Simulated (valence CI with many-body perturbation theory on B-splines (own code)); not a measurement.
## Hyperfine factors and g values of Md LXVIII

Calculated by relativistic CI+MBPT: six valence electrons over a frozen Dirac-Fock core [Ar] 3d10, radial functions for each j: 9 s, 9 p, 8 d, 6 f, 3 g, 1 h, with the one-electron correlation potential Σ1 (screened to all orders), the two-electron term Σ2, the three-electron term Σ3, Breit, model QED; selected single and double excitations, second order for the rest, scaled by the run's own slope (own B-spline code, finite nucleus).

No measured spectrum was set against this ion. As an estimate, large intervals hold to a few tenths of a per cent, small ones and those within an open d or f shell to about a per cent. Among the levels kept, up to 680 cm⁻¹ of a level comes from second order outside the variational space, and about a tenth of that is noise between levels of different J, which matters for small intervals.

A/g_I is the dipole constant over the nuclear g factor μ/I (μ in nuclear magnetons, uniformly magnetised nucleus), B/Q the quadrupole constant per barn. Both hold the static response of the core; the bare values leave it out. Large factors of s and p1/2 electrons are usually good to 5 to 10 %; those of open d and f shells near neutrality can be off by tens of per cent, and small factors of p3/2, d and f electrons come from cancelling terms and can be off by a factor of two or in sign, in half-filled shells by more. B is blank for J = 1/2, where it vanishes, and for nearly pure S terms. Energies count from the lowest level. Levels with J = 0 are left out.

Levels are named by their leading jj configuration (3d3/2^4 stands for four electrons in 3d with j = 3/2), which in mixed levels can hold well under half, so a name can repeat and another be missing. Letters in brackets count levels of one name in rising energy.

| Level | E (Ry) | g | A/g_I (MHz) | A/g_I bare | B/Q (MHz/b) | B/Q bare |
| --- | --- | --- | --- | --- | --- | --- |
| (4s^2 4p1/2^2 4p3/2^2) J=2 | 0.000 | 1.327 | 196000 | 188000 | 19800 | 19400 |
| (4s^2 4p1/2^2 4p3/2 4d3/2) J=2 | 18.701 | 1.046 | 150000 | 146000 | -5090 | -4940 |
| (4s^2 4p1/2^2 4p3/2 4d3/2) J=1 | 19.156 | 1.086 | 145000 | 142000 | -204000 | -199000 |
| (4s^2 4p1/2^2 4p3/2 4d3/2) J=3 | 19.182 | 1.073 | 148000 | 145000 | 498000 | 488000 |
| (4s^2 4p1/2^2 4p3/2 4d5/2) J=4 | 26.267 | 1.245 | 95900 | 93500 | 495000 | 484000 |
| (4s^2 4p1/2^2 4p3/2 4d5/2) J=2 | 26.808 | 1.221 | 55200 | 55100 | -288000 | -281000 |
| (4s^2 4p1/2^2 4p3/2 4d5/2) J=3 | 27.933 | 1.214 | 84200 | 82500 | -38600 | -37300 |
| (4s^2 4p1/2^2 4p3/2 4d5/2) J=1 | 28.400 | 1.064 | -83300 | -76400 | 62700 | 61400 |
| (4s^2 4p1/2 4p3/2^3) J=1 | 37.654 | 1.491 | -669000 | -657000 | -220000 | -215000 |
| (4s^2 4p1/2^2 4d3/2^2) J=2 | 37.777 | 0.772 | 107000 | 107000 | -21.9 | -24.3 |
| (4s^2 4p1/2 4p3/2^3) J=2 | 38.116 | 1.149 | 1060000 | 1030000 | -459000 | -448000 |
| (4s^2 4p1/2^2 4d3/2 4d5/2) J=3 | 45.699 | 1.069 | 57600 | 58200 | 10500 | 10100 |
| (4s^2 4p1/2^2 4d3/2 4d5/2) J=4 | 45.943 | 1.037 | 66900 | 67200 | 199000 | 195000 |
| (4s^2 4p1/2^2 4d3/2 4d5/2) J=2 | 46.180 | 1.139 | 44500 | 45200 | -52100 | -51700 |
| (4s^2 4p1/2^2 4d3/2 4d5/2) J=1 | 46.501 | 1.501 | -8890 | -8320 | 25900 | 25500 |
| (4s^2 4p1/2^2 4p3/2 4f5/2) J=3 | 47.695 | 0.982 | 67000 | 66600 | -92800 | -91700 |
| (4s^2 4p1/2^2 4p3/2 4f5/2) J=2 | 48.083 | 0.919 | 35400 | 36900 | -283000 | -277000 |
| (4s^2 4p1/2^2 4p3/2 4f5/2) J=1 | 48.269 | 0.480 | -114000 | -104000 | 45800 | 44100 |
| (4s^2 4p1/2^2 4p3/2 4f5/2) J=4 | 48.668 | 1.076 | 81000 | 80200 | 312000 | 304000 |
| (4s^2 4p1/2^2 4p3/2 4f7/2) J=5 | 50.318 | 1.194 | 66800 | 65500 | 432000 | 419000 |
| (4s^2 4p1/2^2 4p3/2 4f7/2) J=3 | 50.340 | 1.147 | 12900 | 14400 | -346000 | -340000 |
| (4s^2 4p1/2^2 4p3/2 4f7/2) J=4 | 50.448 | 1.148 | 50500 | 50100 | -83600 | -84200 |
| (4s 4p1/2^2 4p3/2^3) J=2 | 51.185 | 1.481 | 2440000 | 2380000 | -429000 | -419000 |
| (4s^2 4p1/2^2 4p3/2 4f7/2) J=2 | 51.207 | 1.048 | -73500 | -67900 | 117000 | 112000 |
| (4s 4p1/2^2 4p3/2^3) J=1 | 52.609 | 1.174 | -1930000 | -1890000 | -186000 | -182000 |
| (4s^2 4p1/2^2 4d5/2^2) J=4 | 54.596 | 1.172 | 40600 | 41100 | 54700 | 53700 |
| (4s^2 4p1/2^2 4d5/2^2) J=2 | 54.814 | 1.184 | 34700 | 35500 | -31800 | -31400 |
| (4s^2 4p1/2 4p3/2^2 4d3/2) J=2 [a] | 55.823 | 1.029 | 542000 | 529000 | -216000 | -211000 |
| (4s^2 4p1/2 4p3/2^2 4d3/2) J=1 [a] | 55.848 | 1.016 | 427000 | 416000 | -52100 | -51300 |
| (4s^2 4p1/2 4p3/2^2 4d3/2) J=3 [a] | 56.271 | 1.062 | 505000 | 493000 | 17600 | 17600 |
| (4s^2 4p1/2 4p3/2^2 4d3/2) J=4 | 56.653 | 1.042 | 594000 | 580000 | 79600 | 79000 |
| (4s^2 4p1/2 4p3/2^2 4d3/2) J=2 [b] | 57.347 | 0.794 | 901000 | 882000 | 258000 | 253000 |
| (4s^2 4p1/2 4p3/2^2 4d3/2) J=3 [b] | 58.276 | 1.164 | -43700 | -43200 | 44400 | 43800 |
| (4s^2 4p1/2 4p3/2^2 4d3/2) J=2 [c] | 58.485 | 1.244 | 270000 | 262000 | -16500 | -16800 |
| (4s^2 4p1/2 4p3/2^2 4d3/2) J=1 [b] | 58.695 | 1.533 | 672000 | 650000 | 39600 | 38800 |

Time and hardware: the calculation behind this needed 13 min of wall time on one thread of Intel Xeon at 2.3 GHz. The host was shared with other jobs.
